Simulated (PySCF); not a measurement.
PySCF input file for Si(F)2(Me)(NH2) (CH5F2NSi), SMILES C[Si](F)(F)N, B3LYP/def2-TZVP. Coordinates come from a PBE0-D3(BJ)/def2-SVP optimisation. This is a generated structure with no PubChem entry under its InChIKey; it may be hypothetical. One conformer was computed; it need not be the lowest.

```python
import numpy as np
from pyscf import gto, scf, dft, lo
from pyscf.data import radii
from pyscf.prop.polarizability import rks as pol

mol = gto.M(
    atom='''
    C     1.50701969    0.60686302   -0.81442411
    Si   -0.02276105   -0.00846658    0.01159535
    N    -1.21987990    1.19080839    0.13823231
    F     0.27454533   -0.54516567    1.50866529
    F    -0.52425319   -1.33968260   -0.77134918
    H     1.28890593    0.96022099   -1.83418864
    H     1.95282304    1.43783996   -0.24856285
    H     2.25031100   -0.20040651   -0.89360552
    H    -1.38149862    1.85358229   -0.60965922
    H    -2.04747496    1.05409291    0.70675482
    ''',
    basis='def2-TZVP',
    charge=0,
    spin=0,
    max_memory=1600,
    verbose=4,
)
mf = dft.RKS(mol, xc='b3lyp').density_fit(auxbasis='def2-universal-jkfit')
mf.grids.level = 3
mf.conv_tol = 1e-10
mf.max_cycle = 100
mf.kernel()
mf.analyze()

# [left out here: the lines that compute and print the populations, bond orders and multipoles]
```

Program output:

```
PySCF version 2.14.0

[INPUT] verbose = 4
[INPUT] num. atoms = 10
[INPUT] num. electrons = 50
[INPUT] charge = 0
[INPUT] spin (= nelec alpha-beta = 2S) = 0
[INPUT] symmetry False subgroup None
[INPUT] Mole.unit = angstrom
[INPUT] Symbol           X                Y                Z      unit          X                Y                Z       unit  Magmom
[INPUT]  1 C      1.507019690000   0.606863020000  -0.814424110000 AA    2.847854478427   1.146804902926  -1.539038517143 Bohr   0.0
[INPUT]  2 Si    -0.022761050000  -0.008466580000   0.011595350000 AA   -0.043012150808  -0.015999517412   0.021912035818 Bohr   0.0
[INPUT]  3 N     -1.219879900000   1.190808390000   0.138232310000 AA   -2.305238915862   2.250301723934   0.261221207466 Bohr   0.0
[INPUT]  4 F      0.274545330000  -0.545165670000   1.508665290000 AA    0.518815482478  -1.030213808815   2.850964211738 Bohr   0.0
[INPUT]  5 F     -0.524253190000  -1.339682600000  -0.771349180000 AA   -0.990694949030  -2.531633207845  -1.457638696608 Bohr   0.0
[INPUT]  6 H      1.288905930000   0.960220990000  -1.834188640000 AA    2.435679208028   1.814554690159  -3.466114190388 Bohr   0.0
[INPUT]  7 H      1.952823040000   1.437839960000  -0.248562850000 AA    3.690300715341   2.717123735356  -0.469715711241 Bohr   0.0
[INPUT]  8 H      2.250311000000  -0.200406510000  -0.893605520000 AA    4.252471485096  -0.378713417480  -1.688669696200 Bohr   0.0
[INPUT]  9 H     -1.381498620000   1.853582290000  -0.609659220000 AA   -2.610654033265   3.502762877444  -1.152088955116 Bohr   0.0
[INPUT] 10 H     -2.047474960000   1.054092910000   0.706754820000 AA   -3.869166921305   1.991946909746   1.335573047016 Bohr   0.0

nuclear repulsion = 258.77048602966
number of shells = 77
number of NR pGTOs = 287
number of NR cGTOs = 191
basis = def2-TZVP
ecp = {}


[settings echo left out]
init E= -585.608948996578
  HOMO = -0.3345813538226  LUMO = -0.0231546721753341  gap/eV = 8.47435
cycle= 1 E= -585.264015541242  delta_E= 0.345  |g|= 0.921  |ddm|= 2.46
  HOMO = -0.205670716080085  LUMO = 0.0237762196999628  gap/eV = 6.24357
cycle= 2 E= -585.09949508162  delta_E= 0.165  |g|= 1.41  |ddm|=  1.2
  HOMO = -0.285164698546966  LUMO = 0.00992715568083917  gap/eV = 8.02986
cycle= 3 E= -585.405041102637  delta_E= -0.306  |g|= 0.106  |ddm|= 0.746
  HOMO = -0.293610123001798  LUMO = 0.00817360917960901  gap/eV = 8.21195
cycle= 4 E= -585.407006996708  delta_E= -0.00197  |g|= 0.0383  |ddm|= 0.0779
  HOMO = -0.28859742672865  LUMO = 0.0100760847681507  gap/eV = 8.12732
cycle= 5 E= -585.407285739511  delta_E= -0.000279  |g|= 0.00878  |ddm|= 0.0232
  HOMO = -0.290057430229453  LUMO = 0.00980688204131359  gap/eV = 8.15972
cycle= 6 E= -585.407300111166  delta_E= -1.44e-05  |g|= 0.00265  |ddm|= 0.00577
  HOMO = -0.28987258288771  LUMO = 0.00976641352371013  gap/eV = 8.15359
cycle= 7 E= -585.407301556574  delta_E= -1.45e-06  |g|= 0.000222  |ddm|= 0.00163
  HOMO = -0.289900519729464  LUMO = 0.00976231125632898  gap/eV = 8.15424
cycle= 8 E= -585.407301563702  delta_E= -7.13e-09  |g|= 0.000143  |ddm|= 0.000235
  HOMO = -0.289898506446995  LUMO = 0.00976316481870081  gap/eV = 8.15421
cycle= 9 E= -585.407301566682  delta_E= -2.98e-09  |g|= 3.41e-05  |ddm|= 8.4e-05
  HOMO = -0.289895331994082  LUMO = 0.00976384475259801  gap/eV = 8.15414
cycle= 10 E= -585.407301566842  delta_E= -1.6e-10  |g|= 8.15e-06  |ddm|= 2.26e-05
  HOMO = -0.289895332899569  LUMO = 0.00976398529514518  gap/eV = 8.15415
cycle= 11 E= -585.407301566852  delta_E= -1e-11  |g|= 4.7e-06  |ddm|= 7.87e-06
  HOMO = -0.289895933940294  LUMO = 0.00976386866327884  gap/eV = 8.15416
Extra cycle  E= -585.407301566849  delta_E= 2.84e-12  |g|= 6.72e-06  |ddm|= 5.55e-06
converged SCF energy = -585.407301566849
**** SCF Summaries ****
Total Energy =                        -585.407301566849128
Nuclear Repulsion Energy =             258.770486029660447
One-electron Energy =                -1324.844354438302389
Two-electron Energy =                  480.666566841792815
Two-electron Coulomb Energy =          536.948585004868619
DFT Exchange-Correlation Energy =      -56.282018163075776
HOMO-LUMO gap [eV] =                     8.154158563322810
**** MO energy ****
MO #1   energy= -66.171713079881   occ= 2
MO #2   energy= -24.6664246135171  occ= 2
MO #3   energy= -24.6622148651344  occ= 2
MO #4   energy= -14.3103865165275  occ= 2
MO #5   energy= -10.1713637102252  occ= 2
MO #6   energy= -5.32425595947397  occ= 2
MO #7   energy= -3.68449297035164  occ= 2
MO #8   energy= -3.68302757696698  occ= 2
MO #9   energy= -3.68103860711415  occ= 2
MO #10  energy= -1.18640337798493  occ= 2
MO #11  energy= -1.16735094435711  occ= 2
MO #12  energy= -0.865902476653417 occ= 2
MO #13  energy= -0.715838229884142 occ= 2
MO #14  energy= -0.554981008202511 occ= 2
MO #15  energy= -0.512667128098893 occ= 2
MO #16  energy= -0.483859367360731 occ= 2
MO #17  energy= -0.478564474768937 occ= 2
MO #18  energy= -0.45093344548852  occ= 2
MO #19  energy= -0.429932047060299 occ= 2
[...]
pop of  0 C 3dxy          0.00118
pop of  0 C 3dyz          0.00118
pop of  0 C 3dz^2         0.00096
pop of  0 C 3dxz          0.00153
pop of  0 C 3dx2-y2       0.00125
pop of  0 C 4dxy          0.00050
pop of  0 C 4dyz          0.00028
pop of  0 C 4dz^2         0.00048
pop of  0 C 4dxz          0.00020
pop of  0 C 4dx2-y2       0.00020
pop of  0 C 4f-3          0.00035
pop of  0 C 4f-2          0.00063
pop of  0 C 4f-1          0.00048
pop of  0 C 4f+0          0.00054
pop of  0 C 4f+1          0.00019
pop of  0 C 4f+2          0.00007
pop of  0 C 4f+3          0.00052
pop of  1 Si 1s           1.99999
pop of  1 Si 2s           1.99964
pop of  1 Si 3s           0.79451
pop of  1 Si 4s           0.00847
pop of  1 Si 5s           0.00061
pop of  1 Si 2px          1.99987
pop of  1 Si 2py          1.99987
pop of  1 Si 2pz          1.99986
pop of  1 Si 3px          0.61630
pop of  1 Si 3py          0.48840
pop of  1 Si 3pz          0.45743
pop of  1 Si 4px          0.01021
pop of  1 Si 4py          0.01268
pop of  1 Si 4pz          0.01291
pop of  1 Si 5px          0.00188
pop of  1 Si 5py          0.00230
pop of  1 Si 5pz          0.00228
pop of  1 Si 6px          0.00022
pop of  1 Si 6py          0.00024
pop of  1 Si 6pz          0.00020
pop of  1 Si 3dxy         0.01136
pop of  1 Si 3dyz         0.01234
pop of  1 Si 3dz^2        0.01096
pop of  1 Si 3dxz         0.01243
pop of  1 Si 3dx2-y2      0.01323
pop of  1 Si 4dxy         0.00404
pop of  1 Si 4dyz         0.00456
pop of  1 Si 4dz^2        0.00434
pop of  1 Si 4dxz         0.00304
pop of  1 Si 4dx2-y2      0.00308
pop of  1 Si 4f-3         0.00098
pop of  1 Si 4f-2         0.00125
pop of  1 Si 4f-1         0.00137
pop of  1 Si 4f+0         0.00101
pop of  1 Si 4f+1         0.00086
pop of  1 Si 4f+2         0.00048
pop of  1 Si 4f+3         0.00085
pop of  2 N 1s            1.99991
pop of  2 N 2s            1.32368
pop of  2 N 3s            0.00219
pop of  2 N 4s            0.00214
pop of  2 N 5s            0.00015
pop of  2 N 2px           1.42880
pop of  2 N 2py           1.50663
pop of  2 N 2pz           1.44640
pop of  2 N 3px           0.00613
pop of  2 N 3py           0.01114
pop of  2 N 3pz           0.00975
pop of  2 N 4px           0.00090
pop of  2 N 4py           0.00125
pop of  2 N 4pz           0.00061
pop of  2 N 3dxy          0.00235
pop of  2 N 3dyz          0.00195
pop of  2 N 3dz^2         0.00113
pop of  2 N 3dxz          0.00116
pop of  2 N 3dx2-y2       0.00059
pop of  2 N 4dxy          0.00030
pop of  2 N 4dyz          0.00021
pop of  2 N 4dz^2         0.00011
pop of  2 N 4dxz          0.00021
pop of  2 N 4dx2-y2       0.00021
pop of  2 N 4f-3          0.00032
pop of  2 N 4f-2          0.00037
pop of  2 N 4f-1          0.00042
pop of  2 N 4f+0          0.00016
pop of  2 N 4f+1          0.00023
pop of  2 N 4f+2          0.00056
pop of  2 N 4f+3          0.00038
pop of  3 F 1s            1.99996
pop of  3 F 2s            1.84305
pop of  3 F 3s            0.00202
pop of  3 F 4s            0.00055
pop of  3 F 5s            0.00006
pop of  3 F 2px           1.92110
pop of  3 F 2py           1.91394
pop of  3 F 2pz           1.81076
pop of  3 F 3px           0.00264
pop of  3 F 3py           0.00163
pop of  3 F 3pz           0.00071
pop of  3 F 4px           0.00022
pop of  3 F 4py           0.00028
pop of  3 F 4pz           0.00107
pop of  3 F 3dxy          0.00032
pop of  3 F 3dyz          0.00246
pop of  3 F 3dz^2         0.00358
pop of  3 F 3dxz          0.00181
pop of  3 F 3dx2-y2       0.00032
pop of  3 F 4dxy          0.00006
pop of  3 F 4dyz          0.00043
pop of  3 F 4dz^2         0.00063
pop of  3 F 4dxz          0.00029
pop of  3 F 4dx2-y2       0.00006
pop of  3 F 4f-3          0.00000
pop of  3 F 4f-2          0.00003
pop of  3 F 4f-1          0.00010
pop of  3 F 4f+0          0.00010
pop of  3 F 4f+1          0.00006
pop of  3 F 4f+2          0.00002
pop of  3 F 4f+3          0.00000
pop of  4 F 1s            1.99996
pop of  4 F 2s            1.84886
pop of  4 F 3s            0.00325
pop of  4 F 4s            0.00054
pop of  4 F 5s            0.00009
pop of  4 F 2px           1.91617
pop of  4 F 2py           1.83803
pop of  4 F 2pz           1.89244
pop of  4 F 3px           0.00233
pop of  4 F 3py           0.00108
pop of  4 F 3pz           0.00141
pop of  4 F 4px           0.00024
pop of  4 F 4py           0.00110
pop of  4 F 4pz           0.00049
pop of  4 F 3dxy          0.00183
pop of  4 F 3dyz          0.00271
pop of  4 F 3dz^2         0.00104
pop of  4 F 3dxz          0.00074
pop of  4 F 3dx2-y2       0.00195
pop of  4 F 4dxy          0.00032
pop of  4 F 4dyz          0.00048
pop of  4 F 4dz^2         0.00017
pop of  4 F 4dxz          0.00013
pop of  4 F 4dx2-y2       0.00034
pop of  4 F 4f-3          0.00004
pop of  4 F 4f-2          0.00006
pop of  4 F 4f-1          0.00005
pop of  4 F 4f+0          0.00004
pop of  4 F 4f+1          0.00001
pop of  4 F 4f+2          0.00006
pop of  4 F 4f+3          0.00006
pop of  5 H 1s            0.85930
pop of  5 H 2s            0.00350
pop of  5 H 3s            0.00234
pop of  5 H 2px           0.00008
pop of  5 H 2py           0.00008
pop of  5 H 2pz           0.00059
pop of  6 H 1s            0.85479
pop of  6 H 2s            0.00370
pop of  6 H 3s            0.00244
pop of  6 H 2px           0.00019
pop of  6 H 2py           0.00036
pop of  6 H 2pz           0.00017
pop of  7 H 1s            0.85251
pop of  7 H 2s            0.00402
pop of  7 H 3s            0.00246
pop of  7 H 2px           0.00036
pop of  7 H 2py           0.00030
pop of  7 H 2pz           0.00003
pop of  8 H 1s            0.74301
pop of  8 H 2s            0.00507
pop of  8 H 3s            0.00402
pop of  8 H 2px           0.00038
pop of  8 H 2py           0.00101
pop of  8 H 2pz           0.00088
pop of  9 H 1s            0.74177
pop of  9 H 2s            0.00556
pop of  9 H 3s            0.00409
pop of  9 H 2px           0.00067
pop of  9 H 2py           0.00068
pop of  9 H 2pz           0.00078
 [note: PySCF takes these on meta-Lowdin orbitals]
 ** Mulliken atomic charges  **
charge of    0C =     -0.63623
charge of    1Si =      1.50598
charge of    2N =     -0.75037
charge of    3F =     -0.50823
charge of    4F =     -0.51600
charge of    5H =      0.13411
charge of    6H =      0.13835
charge of    7H =      0.14032
charge of    8H =      0.24564
charge of    9H =      0.24644
Dipole moment(X, Y, Z, Debye): -0.36151,  2.43720, -1.23325
Mulliken charges [-0.4808  0.9055 -0.6128 -0.3374 -0.3361  0.1241  0.134   0.1362  0.2307
  0.2366] spin [0. 0. 0. 0. 0. 0. 0. 0. 0. 0.]
lowdin charges [-0.4241 -0.0844 -0.2282  0.0051 -0.0054  0.1349  0.1361  0.1385  0.1634
  0.1642] spin [0. 0. 0. 0. 0. 0. 0. 0. 0. 0.]
meta_lowdin charges [-0.6362  1.506  -0.7504 -0.5082 -0.516   0.1341  0.1383  0.1403  0.2456
  0.2464] spin [0. 0. 0. 0. 0. 0. 0. 0. 0. 0.]
IAO charges [-0.7785  1.6869 -0.879  -0.5403 -0.5466  0.1622  0.1669  0.1692  0.2792
  0.28  ] spin [0. 0. 0. 0. 0. 0. 0. 0. 0. 0.]
bond order C1-Si2: Mayer 1.014, Wiberg (Lowdin) 1.194
bond order Si2-N3: Mayer 1.172, Wiberg (Lowdin) 1.544
bond order Si2-F4: Mayer 1.072, Wiberg (Lowdin) 1.663
bond order Si2-F5: Mayer 1.072, Wiberg (Lowdin) 1.656
bond order C1-H6: Mayer 0.943, Wiberg (Lowdin) 0.895
bond order Si2-H6: Mayer 0.027, Wiberg (Lowdin) 0.100
bond order C1-H7: Mayer 0.944, Wiberg (Lowdin) 0.896
bond order C1-H8: Mayer 0.949, Wiberg (Lowdin) 0.894
bond order Si2-H9: Mayer 0.025, Wiberg (Lowdin) 0.101
bond order N3-H9: Mayer 0.918, Wiberg (Lowdin) 0.949
bond order Si2-H10: Mayer 0.024, Wiberg (Lowdin) 0.100
bond order N3-H10: Mayer 0.919, Wiberg (Lowdin) 0.948
dipole / D [-0.3615  2.4372 -1.2333] traceless quadrupole (Buckingham) / D A [[ 5.9271 -3.8611 -2.9454]
 [-3.8611 -2.2804 -3.1451]
 [-2.9454 -3.1451 -3.6467]]
ESP charges [-0.7801  1.2311 -1.1535 -0.3464 -0.3877  0.1975  0.1985  0.1927  0.4174
  0.4305]
Isotropic polarizability 41.5523952257
Polarizability anisotropy 4.68973062398
 [note: both in bohr^3. PySCF forms this anisotropy from the diagonal elements only, so it depends on the orientation; the off-diagonal elements here (xy -1.28, xz -2.64, yz -0.59) make the rotation-invariant anisotropy larger]
```

The calculation finished and met its thresholds.

Cost: about 110 core-seconds (a rough figure).
